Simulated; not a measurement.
Species: Yb17+. Configuration: [Ar] 3d10 4s2 4p5.5 4d10 4f7 5p0.5 (fractional occupations, a model configuration). Method: scalar-relativistic Kohn-Sham, PBE, spin-polarised, spherical densities, point nucleus; open shells are filled with parallel spins first (spin-orbit coupling, left out, can overturn this in heavy ions); computed with a radial shooting solver on a logarithmic mesh with Libxc functionals.

Local quantities along the radius. ELF = 1/(1 + alpha^2) is the electron localisation function; alpha = (tau - tau_W)/tau_unif compares the Pauli kinetic energy density with that of the uniform gas (summed over spins); r v_xc is r times the local exchange-correlation potential of spin up (hartree bohr); s = |grad rho|/(2 (3 pi^2)^(1/3) rho^(4/3)) is the reduced gradient; -r V(r) is the screened charge that the Kohn-Sham potential of spin up presents (atomic units). tau is taken from the large components.

r (bohr)	ELF	alpha	r v_xc	s	-r V(r)
0.001598	0.999	0.02580	-0.1575	0.7042	69.40
0.001831	0.999	0.02698	-0.1696	0.6702	69.30
0.002081	0.999	0.02838	-0.1825	0.6433	69.20
0.002384	0.999	0.03023	-0.1978	0.6198	69.07
0.002731	0.999	0.03256	-0.2148	0.6010	68.93
0.003104	0.999	0.03532	-0.2324	0.5875	68.77
0.003556	0.998	0.03902	-0.2528	0.5773	68.59
0.004074	0.998	0.04376	-0.2747	0.5713	68.38
0.00463	0.998	0.04952	-0.2968	0.5695	68.15
0.005305	0.997	0.05751	-0.3214	0.5715	67.88
0.006078	0.995	0.06821	-0.3471	0.5778	67.58
0.006908	0.993	0.08180	-0.3718	0.5876	67.25
0.007914	0.990	0.1017	-0.3981	0.6024	66.86
0.009067	0.983	0.1300	-0.4238	0.6215	66.43
0.01031	0.972	0.1683	-0.4468	0.6431	65.97
0.01181	0.951	0.2278	-0.4691	0.6690	65.43
0.01353	0.909	0.3169	-0.4887	0.6955	64.82
0.01537	0.837	0.4409	-0.5040	0.7166	64.19
0.01761	0.716	0.6305	-0.5172	0.7266	63.44
0.02018	0.561	0.8848	-0.5276	0.7113	62.61
0.02293	0.429	1.154	-0.5359	0.6613	61.75
0.02628	0.345	1.378	-0.5467	0.5666	60.75
0.0301	0.332	1.419	-0.5698	0.4482	59.65
0.03421	0.383	1.270	-0.6127	0.3499	58.54
0.0392	0.492	1.017	-0.6788	0.2901	57.26
0.04491	0.616	0.7895	-0.7515	0.2819	55.88
0.05104	0.703	0.6505	-0.8135	0.3100	54.47
0.05848	0.741	0.5908	-0.8644	0.3624	52.85
0.067	0.719	0.6250	-0.8952	0.4232	51.12
0.07614	0.635	0.7588	-0.9051	0.4709	49.38
0.08724	0.491	1.019	-0.9003	0.4823	47.43
0.09995	0.371	1.301	-0.8956	0.4219	45.39
0.1136	0.352	1.358	-0.9230	0.3151	43.40
0.1301	0.443	1.122	-1.012	0.2293	41.27
0.1491	0.593	0.8277	-1.121	0.2263	39.09
0.1695	0.700	0.6552	-1.201	0.2867	37.02
0.1942	0.729	0.6091	-1.235	0.3893	34.81
0.2224	0.651	0.7323	-1.211	0.5041	32.62
0.2528	0.458	1.088	-1.151	0.5696	30.59
0.2896	0.275	1.623	-1.091	0.4835	28.50
0.3318	0.286	1.580	-1.156	0.2660	26.57
0.3771	0.466	1.070	-1.305	0.1700	24.88
0.4321	0.662	0.7146	-1.427	0.2206	23.19
0.495	0.738	0.5954	-1.488	0.3394	21.69
0.5626	0.728	0.6106	-1.467	0.4815	20.51
0.6446	0.646	0.7402	-1.369	0.6703	19.53
0.7385	0.487	1.026	-1.213	0.9181	18.82
0.8394	0.304	1.515	-1.037	1.226	18.35
0.9616	0.155	2.339	-0.8549	1.651	17.99
1.102	0.079	3.409	-0.7020	2.218	17.76
1.252	0.047	4.512	-0.5969	3.003	17.62
1.435	0.027	6.021	-0.5349	4.455	17.54
1.644	0.012	8.955	-0.4685	7.330	17.47
1.868	0.004	15.76	-0.3537	12.96	17.35
2.14	0.001	37.45	-0.2173	26.58	17.22
2.452	0.000	121.9	-0.1128	61.98	17.11

On this mesh the ELF has minima near r = 0.030, 0.11, 0.29 bohr, which separate the shells, and maxima near 0.058 (0.74), 0.19 (0.73), 0.50 (0.74).

Run time: the run behind this needed 0.32 s of wall time on one thread (processor not recorded).
